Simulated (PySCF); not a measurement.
## NMR parameters of GeMeBr3

GeMeBr3, CH3Br3Ge.

Geometry:
| atom | x (Å) | y (Å) | z (Å) |
| --- | --- | --- | --- |
| Ge1 | 0.048 | -0.007 | -0.798 |
| C2 | -0.039 | -0.016 | 1.132 |
| H3 | -1.088 | 0.058 | 1.451 |
| H4 | 0.529 | 0.844 | 1.515 |
| H5 | 0.402 | -0.951 | 1.502 |
| Br6 | 2.235 | -0.016 | -1.503 |
| Br7 | -0.966 | 1.853 | -1.685 |
| Br8 | -0.983 | -1.850 | -1.699 |

GIAO calculations in PySCF 2.14 on the PBE0-D3(BJ)/def2-SVP structure: isolated species, non-relativistic, equivalent atoms averaged; basis pcSseg-1 (pcSseg-2 on Ge).

(1) Give the isotropic shieldings (ppm) with B3LYP, PBE, PBE0.

(2) And the chemical shifts, against references computed in the same way?

(3) Which part of the shielding of Br6/Br7/Br8 depends on the functional?

(4) What couplings does PBE/pcJ-1 (pcSseg-1 on Br, pcSseg-1 on Ge) give?

## Answers

(1) 
```tsv
atoms	environment	B3LYP	PBE	PBE0
Br6/Br7/Br8	bromine bonded to Ge	2144	2069	2217
Ge1	germanium bonded to C, 3 Br	1074	1055	1136
C2	carbon bonded to Ge, 3 H	153.4	152.4	160.7
H3/H4/H5	hydrogen on a carbon bonded to Ge	29.94	29.67	29.80
HOMO–LUMO gap (eV)	–	6.10	4.47	6.67
```

(2) 
```
      atoms  nucleus, reference  B3LYP   PBE  PBE0
Br6/Br7/Br8           ⁷⁹Br, HBr    401   483   368
         C2            ¹³C, TMS   25.8  27.6  23.7
   H3/H4/H5             ¹H, TMS   1.45  1.53  1.47
```

(3) Diamagnetic: B3LYP 3123, PBE 3122, PBE0 3122 ppm; paramagnetic: B3LYP -979, PBE -1054, PBE0 -905 ppm. The diamagnetic part, set mainly by inner electrons, hardly moves; the paramagnetic part goes with low-lying magnetically allowed excitations and carries the spread.

(4) ¹J(C2,H3) = 133.0, ²J(H3,H4) = -10.5 Hz (averaged over equivalent pairs; isotopes ¹³C, ¹H).

Relativistic effects, spin–orbit coupling among them, are left out; they matter for Br, Ge and for the light atoms bonded to it.

Cost: 4 timed runs behind this (inputs of 8 atoms) took 36 to 49 s of wall time each, on one thread of Arm Neoverse V1. For example: B3LYP/pcSseg-1 Ge:pcSseg-2 NMR shielding, 36 s; PBE/pcSseg-1 Ge:pcSseg-2 NMR shielding, 44 s; PBE0/pcSseg-1 Ge:pcSseg-2 NMR shielding, 49 s. Each time covers all that its run computed. The hosts were shared with other jobs.
